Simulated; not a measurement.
The numbers below are computed, except where a source is named.
All-electron atom: Se X in [Ne] 3s2 3p(1/2: 2, 3/2: 3) 3d(3/2: 4, 5/2: 4) (not the ground configuration).

Code: a radial shooting solver on a logarithmic mesh with Libxc functionals. Model: Dirac Kohn-Sham, PBE, spin-unpolarised, spherical densities, finite nucleus; Fermi nuclear charge, rms radius 4.14 fm.

Energy parts (eV):
part                       energy
total                  -65205.188
kinetic                 66797.567
electron-nucleus      -152430.173
Hartree                 22641.111
exchange-correlation    -2213.694

Orbitals (lengths in bohr, moments of r in powers of bohr; r(90%) holds 90 % of the orbital's charge):
orbital,occ.,eigenvalue (eV),r(90%),<1/r>,<r^4>,<r>
1s1/2,2,-12712.76,0.0788,34.56,0.00001762,0.04408
2s1/2,2,-1813.499,0.303,7.694,0.003521,0.1955
2p1/2,2,-1649.005,0.275,7.659,0.002435,0.1683
2p3/2,4,-1607.126,0.280,7.422,0.002621,0.1720
3s1/2,2,-403.3513,0.821,2.588,0.1930,0.5551
3p1/2,2,-346.4137,0.841,2.487,0.2105,0.5557
3p3/2,3,-339.9415,0.853,2.432,0.2233,0.5645
3d3/2,4,-241.8432,0.888,2.230,0.2619,0.5544
3d5/2,4,-240.7457,0.892,2.217,0.2665,0.5572

The highest occupied level is 3d5/2 at -240.75 eV. The electron density at the nucleus is 3.976e+04 e/bohr^3. Summed over all electrons, <r^2> = 5.817 bohr^2, which gives a Langevin (diamagnetic) susceptibility term of -4.61 x 10^-6 cm^3/mol. The density falls to 0.001 e/bohr^3 at r = 1.76 bohr.

Run time: the calculation behind this took 0.08 s on one thread (processor not recorded).
